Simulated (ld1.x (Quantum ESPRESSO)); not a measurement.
# LDA (PZ) PAW dataset for Tm (Z = 69), scalar-relativistic all-electron reference.

thulium, PAW, made with ld1.x (Quantum ESPRESSO) 7.5 (LDA (PZ), scalar-relativistic). Core [Kr] 4d10, reference 4f12 5s2 5p6 5d1 6s2 6p0. Waves: 5s (bound): rcut 2.20, rcutus 2.45 bohr; 6s (bound): rcut 2.20, rcutus 2.45 bohr; 5p (bound): rcut 2.25, rcutus 2.50 bohr; 6p (bound, empty): rcut 2.25, rcutus 2.50 bohr; 5d (bound): rcut 3.30, rcutus 3.70 bohr; 5d channel at 0.55 Ry: rcut 3.30, rcutus 3.70 bohr; 4f (bound): rcut 0.75, rcutus 0.90 bohr; 4f channel at 1.05 Ry: rcut 0.75, rcutus 0.90 bohr. Local part: all-electron potential smoothed inside 0.95 bohr (lloc = -2). Core correction: a·sin(br)/r model core, default radius (ld1.x builds one for every PAW set, though the input has nlcc=.false.). Augmentation charge: BESSEL, radius 0.75 bohr.

All-electron outer shells of the reference configuration (LDA (PZ), scalar-relativistic, ld1.x):

```tsv
shell	level (eV)	outermost node (bohr)	outermost maximum (bohr)
4p	-333.22	0.26	0.49
4d	-178.80	0.24	0.50
5s	-57.79	0.59	1.08
5p	-30.50	0.63	1.24
4f	-9.76	–	0.49
6s	-4.64	1.46	3.09
5d	-2.14	0.71	1.87
6p	-1.39	1.78	4.39
```

**Question.** Is the overlap operator S = 1 + Σ q|β⟩⟨β| positive definite (Bessel basis up to 400 Ry)?

**Answer.** No: its lowest eigenvalue is -7.672, in the d channel, so the generalised eigenproblem breaks down once the basis is large enough.

Test run stopped at test 1 of 9 (negative rho).

The ghost test of this file was not conclusive. Its overlap operator is not positive definite in a basis up to 400 Ry (lowest eigenvalue s -0.09, p -0.56, d -7.67), so the file is unfit for use: the generalised eigenproblem breaks down once the basis is large enough, and its test numbers describe a broken file.

Time and hardware: the calculation behind this needed 2.3 s of wall time on one thread (processor not recorded).
